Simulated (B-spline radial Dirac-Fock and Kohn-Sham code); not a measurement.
The computed values come from a B-spline atomic structure program: ΔSCF Dirac-Fock with Breit, self-energy and vacuum polarisation, finite nucleus, configuration average. Correlation and solid-state effects are left out.

Question: Identify the element and charge state from the binding energies below (tabulated ground configuration; the least bound level is included).

| level | binding energy (eV) |
| --- | --- |
| 2s | 6096.7 |
| 3d5/2 | 881.4 |
| 4s | 361.1 |
| 4p3/2 | 286.6 |
| 4d3/2 | 189.0 |
| 4d5/2 | 186.4 |
| 5p | 98.23 |

Answer: Ba⁷⁺: Z = 56 with 49 electrons, [Kr] 4d10 5s2 5p1.

Question: Identify the element and charge state from the binding energies below (tabulated ground configuration; the least bound level is included).

```
level  binding energy (eV)
   2s              22165.2
2p1/2              21417.9
   3s               7622.2
3d3/2               6057.0
3d5/2               5907.0
   4s               3617.9
   4p               3306.5
```

Answer: Ra⁵³⁺: Z = 88 with 35 electrons, [Ar] 3d10 4s2 4p5.

Question: An atom or ion in its tabulated ground configuration has these computed binding energies (the last is its least bound level). Which is it?

| level | binding energy (eV) |
| --- | --- |
| 1s | 131937.9 |
| 2s | 25655.3 |
| 3p1/2 | 6537.3 |
| 3p3/2 | 5374.5 |
| 3d5/2 | 4519.2 |
| 4s | 2138.6 |
| 6s | 360.6 |

Answer: Bk¹⁸⁺: Z = 97 with 79 electrons, [Xe] 4f14 5d10 6s1. The hydrogen-like estimate √(E/Ry) = 98.5 for the K level lies 1.5 above Z (screening lowers it, relativity raises it); the outermost level, at 360.6 eV, fixes the charge.

Question: Identify the element and charge state from the binding energies below (tabulated ground configuration; the least bound level is included).

```csv
level,binding energy (eV)
L2,4532.6
L3,4411.1
M1,1899.5
```

Answer: Tc³²⁺: Z = 43 with 11 electrons, [Ne] 3s1.

Question: Identify the element and charge state from the binding energies below (tabulated ground configuration; the least bound level is included).

```tsv
level	binding energy (eV)
L1	12002.6
M1	3333.4
M3	2839.2
M4	2443.5
M5	2388.9
N3	1045.7
N6,7	669.5
```

Answer: Hf²³⁺: Z = 72 with 49 electrons, [Kr] 4d10 4f3.
